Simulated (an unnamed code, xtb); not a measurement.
**C5H4ClFO: 6 structures ranked**

6 gas-phase structures of C5H4ClFO, from a drawn sample of its isomers (lower ones may exist). Each was relaxed with GFN2-xTB:

A. `F[C@@H]1C=COC=C1Cl`, a singlet
B. `C=C1OC=C[C@]1(F)Cl`, a singlet
C. `C=C/C=C(/Cl)C(=O)F`, a singlet
D. `FC1=COC=C(Cl)C1`, a singlet
E. `FC1=COC(Cl)=CC1`, a singlet
F. `O=C1C[C@H](Cl)C=C1F`, a singlet

Task: Which do you expect lowest at r2SCAN-D4/def2-SVP, and how would the others follow?

Result: Calculated order at r2SCAN-D4/def2-SVP: F (0.000), C (0.174), A (0.649), D (0.789), E (0.826), B (0.845) eV. Less than 1 kcal/mol parts D and E; E and B, so the order within those pairs means little.

Energies above the lowest of each column, in eV; the last columns are at PBE0-D3(BJ)/def2-SVP geometries and were run for some of them only (a dash: not run or not comparable):

```csv
structure,GFN2-xTB,HF/STO-3G,r2SCAN-D4/def2-SVP,PBE0-D3(BJ)/def2-SVP,CCSD(T)/def2-SVP + ΔMP2/def2-TZVPP
F,0.036,0.000,0.000,0.000,0.000
C,0.687,1.831,0.174,0.310,0.211
A,0.069,0.785,0.649,0.654,–
D,0.000,0.558,0.789,0.768,–
E,0.043,0.587,0.826,0.803,–
B,0.296,0.732,0.845,–,–
```

CCSD(T)/def2-SVP + ΔMP2/def2-TZVPP puts F lowest of those it was run on; GFN2-xTB picks D. Some further structures that were screened fall inside this span and aren't listed. Flexible structures stand in one conformer each, not always the lowest. Frequencies (GFN2-xTB) were run for C, F alone. ΔMP2 is the change of the MP2 energy from the smaller to the larger basis.

Over these structures GFN2-xTB departs from r2SCAN-D4/def2-SVP by 0.422 eV on average once a common shift is removed. The r2SCAN-D4/def2-SVP energy: about 1.8 s on a shared host (unnamed code).

Hardware for the timed runs behind this: 4 threads of Arm Neoverse V1. The machines were shared, and the unnamed code was a development build.
